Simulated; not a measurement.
Values are calculated unless marked as measured or tabulated.
All-electron atom: Ba+ in [Xe] 6s1.

Code: a radial shooting solver on a logarithmic mesh with Libxc functionals. Model: Dirac Kohn-Sham, PBEsol, spin-unpolarised, spherical densities, point nucleus.

Energy parts (eV):
total: -221389.74
kinetic: 236334.04
electron-nucleus: -538212.99
Hartree: 85790.54
exchange-correlation: -5301.33

Orbitals (lengths in bohr, moments of r in powers of bohr):
orbital  occ.  eigenvalue (eV)      <r>      <r^2>  small-component weight
1s1/2       2        -37218.09  0.02559  0.0008889                4.28e-02
2s1/2       2        -5885.554   0.1093    0.01416                9.23e-03
2p1/2       2        -5544.890  0.09195    0.01041                9.27e-03
2p3/2       4        -5163.422  0.09795    0.01169                8.74e-03
3s1/2       2        -1246.697   0.2918    0.09742                2.79e-03
3p1/2       2        -1103.713   0.2817    0.09220                2.73e-03
3p3/2       4        -1029.991   0.2936    0.09995                2.59e-03
3d3/2       4        -778.9721   0.2645    0.08266                2.47e-03
3d5/2       6        -763.2508   0.2682    0.08487                2.43e-03
4s1/2       2        -249.0452   0.6740     0.5130                8.42e-04
4p1/2       2        -197.0794   0.6970     0.5530                7.78e-04
4p3/2       4        -181.6683   0.7244     0.5970                7.32e-04
4d3/2       4         -96.7914   0.7950     0.7346                5.90e-04
4d5/2       6         -94.1732   0.8050     0.7531                5.78e-04
5s1/2       2         -39.3463    1.636      3.010                1.78e-04
5p1/2       2         -25.8339    1.854      3.897                1.39e-04
5p3/2       4         -23.7294    1.937      4.256                1.28e-04
6s1/2       1          -7.5859    4.317      20.86                2.76e-05

The highest occupied level is 6s1/2 at -7.586 eV. The density falls to 0.001 e/bohr^3 at r = 4.72 bohr. For comparison, the ionisation energy in NIST's Atomic Spectra Database is 10.004 eV (measured). In exact Kohn-Sham theory the highest level is minus the ionisation energy, but local and semilocal functionals leave it too shallow, through self-interaction and a potential that decays too fast; potentials with the right tail come closer.

Run on one thread of a shared host, so times are rough (Arm Neoverse V2): 0.12 s of CPU time, 0.12 s wall, 13 iterations on 2648 mesh points.

Beside tabulated values, note that spin-unpolarised runs miss the spin-polarisation part of the exchange energy of open shells.
